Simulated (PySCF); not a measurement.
Highest harmonic wavenumber (cm⁻¹) of eight silicon and germanium compounds: PBE-D3(BJ) beside B3LYP-D3(BJ), computed with PySCF for isolated molecules in the bases named; differences from unrounded values. The eight are the first of their class met in an unordered collection, after screening for sound electronic states; none was chosen by its value. Each level has its own optimised geometry.

```json
[
 {"molecule": "C₄H₃ClSi, SMILES C#C[SiH](Cl)C#C", "basis": "def2-SVP", "B3LYP-D3(BJ)": "3455"},
 {"molecule": "AsFH4O2Si, SMILES O[Si](O)(F)[AsH2]", "basis": "def2-SVP", "B3LYP-D3(BJ)": "3875"},
 {"molecule": "C₂H₁₀OSi₃, SMILES O=C[Si@H]([SiH3])C[SiH3]", "basis": "def2-SVP", "B3LYP-D3(BJ)": "3096"},
 {"molecule": "C2H10N2Si2, SMILES CN[Si@@H]1NC[SiH2]1", "basis": "def2-SVP", "B3LYP-D3(BJ)": "3582"},
 {"molecule": "C4H5FSi, SMILES C#C/C(F)=C/[SiH3]", "basis": "def2-SVP", "B3LYP-D3(BJ)": "3467"},
 {"molecule": "CH2ClFO2Si, SMILES O=CO[Si@@H](F)Cl", "basis": "def2-SVP", "B3LYP-D3(BJ)": "3048"},
 {"molecule": "CH6GeOSi, SMILES C[O][Ge][SiH3] (connectivity only; charge and spin as stated), neutral, multiplicity 1", "basis": "def2-SVP", "B3LYP-D3(BJ)": "3083"},
 {"molecule": "disilanyl(ethenyl)silane (C2H10Si3), SMILES C=C[SiH2][SiH2][SiH3]", "basis": "def2-SVP", "B3LYP-D3(BJ)": "3204"}
]
```

Estimate the PBE-D3(BJ) values and say how PBE-D3(BJ) differs from B3LYP-D3(BJ) over the set. (An estimate is asked for; the answer gives what the named calculation found.)


```json
[
 {"molecule": "C₄H₃ClSi, SMILES C#C[SiH](Cl)C#C", "PBE-D3(BJ)": "3390", "difference": "-66"},
 {"molecule": "AsFH4O2Si, SMILES O[Si](O)(F)[AsH2]", "PBE-D3(BJ)": "3766", "difference": "-109"},
 {"molecule": "C₂H₁₀OSi₃, SMILES O=C[Si@H]([SiH3])C[SiH3]", "PBE-D3(BJ)": "3046", "difference": "-49"},
 {"molecule": "C2H10N2Si2, SMILES CN[Si@@H]1NC[SiH2]1", "PBE-D3(BJ)": "3506", "difference": "-76"},
 {"molecule": "C4H5FSi, SMILES C#C/C(F)=C/[SiH3]", "PBE-D3(BJ)": "3404", "difference": "-64"},
 {"molecule": "CH2ClFO2Si, SMILES O=CO[Si@@H](F)Cl", "PBE-D3(BJ)": "2963", "difference": "-85"},
 {"molecule": "CH6GeOSi, SMILES C[O][Ge][SiH3] (connectivity only; charge and spin as stated), neutral, multiplicity 1", "PBE-D3(BJ)": "3020", "difference": "-63"},
 {"molecule": "disilanyl(ethenyl)silane (C2H10Si3), SMILES C=C[SiH2][SiH2][SiH3]", "PBE-D3(BJ)": "3142", "difference": "-62"}
]
```
PBE-D3(BJ) lies below B3LYP-D3(BJ) in 8 and above it in 0 of the eight; the mean signed difference is -72 and the largest -109 cm⁻¹.
